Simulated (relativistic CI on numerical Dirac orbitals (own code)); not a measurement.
**Electric-dipole transitions in Rg³⁹⁺**

Computed by Dirac-Coulomb-Breit CI, separate exchange-only KLI orbitals for each configuration, a model potential for QED, unscaled Slater integrals (own radial code, finite nucleus).

Configuration list (outside the closed core [Kr] 4d10 4f14): 5s²5p⁶5d⁴, 5s²5p⁶5d³5f, 5s²5p⁵5d⁵, 5s²5p⁶5d³5g, 5s²5p⁶5d³6s, 5s5p⁶5d⁵, 5s²5p⁶5d²5f6s, 5s²5p⁶5d³6p, 5s5p⁶5d⁴5f, 5s²5p⁶5d²6s6p, 5s²5p⁶5d³6d, 5s²5p⁶5d²6s², 5s²5p⁶5d5f6s², 5s²5p⁶5d5g6s², 5s²5p⁶5d6s²6p, 5p⁶5d⁶, 5p⁵5d⁷. Double excitations out of closed p, d and f shells are left out; levels of such configurations are missing from the list, as are those of other unlisted configurations, and high levels can miss mixing partners.

| λ vac (nm) | Lower | Upper | A (s⁻¹) | gf | Branching (%) |
| --- | --- | --- | --- | --- | --- |
| 4.5704 | 5s²5p⁶5d⁴ ⁵D1 [2] | 5s²5p⁶5d³5f ³P°1 [197] | 1.54e+12 | 1.45e+00 | 29.8 |
| 4.5781 | 5s²5p⁶5d⁴ ⁵D1 [2] | 5s²5p⁶5d³5f ³P°2 [195] | 8.72e+11 | 1.37e+00 | 21.8 |
| 4.6196 | 5s²5p⁶5d⁴ ³P0 [1] | 5s²5p⁶5d³5f ³D°1 [81] | 7.57e+12 | 7.26e+00 | 99.9 |
| 4.6311 | 5s²5p⁶5d⁴ ⁵D1 [2] | 5s²5p⁶5d³5f ⁵D°0 [187] | 7.21e+12 | 2.32e+00 | 99.5 |
| 4.6326 | 5s²5p⁶5d⁴ ³F4 [3] | 5s²5p⁶5d³5f ³H°5 [199] | 3.42e+12 | 1.21e+01 | 89.4 |
| 4.6359 | 5s²5p⁶5d⁴ ³F4 [3] | 5s²5p⁶5d³5f ³D°3 [198] | 7.30e+11 | 1.65e+00 | 18.3 |
| 4.6477 | 5s²5p⁶5d⁴ ⁵D1 [2] | 5s²5p⁶5d³5f ³D°2 [185] | 2.40e+12 | 3.89e+00 | 50.2 |
| 4.6530 | 5s²5p⁶5d⁴ ⁵D2 [4] | 5s²5p⁶5d³5f ³D°3 [198] | 9.44e+11 | 2.15e+00 | 23.7 |
| 4.6619 | 5s²5p⁶5d⁴ ⁵D1 [2] | 5s²5p⁶5d³5f ⁵P°1 [182] | 5.19e+12 | 5.08e+00 | 88.4 |
| 4.6638 | 5s²5p⁶5d⁴ ⁵D2 [4] | 5s²5p⁶5d³5f ³P°1 [197] | 3.21e+12 | 3.14e+00 | 62.1 |
| 4.6707 | 5s²5p⁶5d⁴ ³F3 [5] | 5s²5p⁶5d³5f ³D°3 [198] | 9.67e+11 | 2.21e+00 | 24.3 |
| 4.6718 | 5s²5p⁶5d⁴ ⁵D2 [4] | 5s²5p⁶5d³5f ³P°2 [195] | 1.34e+12 | 2.20e+00 | 33.5 |
| 4.6841 | 5s²5p⁶5d⁴ ³F4 [3] | 5s²5p⁶5d³5f ³F°4 [192] | 5.07e+12 | 1.50e+01 | 88.8 |
| 4.7196 | 5s²5p⁶5d⁴ ³F3 [5] | 5s²5p⁶5d³5f ³F°4 [192] | 5.23e+11 | 1.57e+00 | 9.2 |
| 4.7569 | 5s²5p⁶5d⁴ ⁵D2 [4] | 5s²5p⁶5d³5f ³G°3 [183] | 6.01e+11 | 1.43e+00 | 29.3 |
| 4.7628 | 5s²5p⁶5d⁴ ³F3 [5] | 5s²5p⁶5d³5f ³D°2 [185] | 1.70e+12 | 2.88e+00 | 35.5 |
| 4.8111 | 5s²5p⁶5d⁴ ⁵D2 [4] | 5s²5p⁶5d³5f ³G°3 [174] | 6.13e+11 | 1.49e+00 | 27.9 |
| 4.9778 | 5s²5p⁶5d⁴ ⁵D1 [2] | 5s²5p⁶5d³5f ³P°2 [130] | 9.43e+11 | 1.75e+00 | 49.8 |
| 5.0179 | 5s²5p⁶5d⁴ ³F4 [3] | 5s²5p⁶5d³5f ³D°3 [137] | 6.25e+11 | 1.65e+00 | 73.1 |
| 5.4165 | 5s²5p⁶5d⁴ ³H4 [8] | 5s²5p⁶5d³5f ³G°5 [188] | 3.92e+11 | 1.90e+00 | 15.6 |
| 5.4554 | 5s²5p⁶5d⁴ ³G4 [14] | 5s²5p⁶5d³5f ³G°3 [196] | 1.03e+12 | 3.22e+00 | 32.9 |
| 5.4635 | 5s²5p⁶5d⁴ ³H5 [10] | 5s²5p⁶5d³5f ³G°5 [188] | 8.50e+11 | 4.19e+00 | 33.7 |
| 5.4953 | 5s²5p⁶5d⁴ ¹I6 [11] | 5s²5p⁶5d³5f ³G°5 [188] | 1.12e+12 | 5.58e+00 | 44.4 |
| 5.5802 | 5s²5p⁶5d⁴ ³H4 [8] | 5s²5p⁶5d³5f ³I°5 [168] | 3.73e+11 | 1.91e+00 | 46.5 |
| 5.6265 | 5s²5p⁶5d⁴ ¹I6 [11] | 5s²5p⁶5d³5f ³K°7 [173] | 5.71e+11 | 4.07e+00 | 99.9 |
| 5.6422 | 5s²5p⁶5d⁴ ³F4 [17] | 5s²5p⁶5d³5f ³F°4 [194] | 7.32e+11 | 3.15e+00 | 38.1 |
| 5.6636 | 5s²5p⁶5d⁴ ³F3 [5] | 5s²5p⁶5d³5f ³G°4 [78] | 3.80e+11 | 1.64e+00 | 66.1 |
| 5.7208 | 5s²5p⁶5d⁴ ³F4 [3] | 5s²5p⁶5d³5f ³H°5 [75] | 4.14e+11 | 2.24e+00 | 99.3 |
| 5.7437 | 5s²5p⁶5d⁴ ³F4 [3] | 5s²5p⁵5d⁵ ¹F°3 [73] | 5.93e+11 | 2.05e+00 | 83.3 |
| 5.8177 | 5s²5p⁶5d⁴ ³F4 [3] | 5s²5p⁵5d⁵ ³H°4 [69] | 4.25e+11 | 1.94e+00 | 79.5 |

Terms are leading LS components. Brackets give the number of a level in order of energy, since labels repeat. The list gives strong lines, with weight on those to low levels, without lines whose two gauges differ by over a factor of 2.5, among the lowest 200 of 2221 levels, so that lines to higher ones, which can be the strongest, are missing. Levels whose partners in the same complex of configurations lie outside the list can be far off, and so can their lines. Rates are taken at the computed energies, electric ones in the length gauge.

At this charge energies of transitions that change n are usually good to better than 1 %, and those within a shell (Δn = 0) to a few per cent. Terms inside the open d or f shell come out 10 to 20 % too wide with unscaled integrals.

LS names give the leading component of a level, which can be under half, so a name can repeat, a term be missing and a line seem to break the LS rules.

Timing: the run behind this took 3.6 s (wall time) on one thread of Arm Neoverse N1. The host was shared with other jobs, which can slow a run.
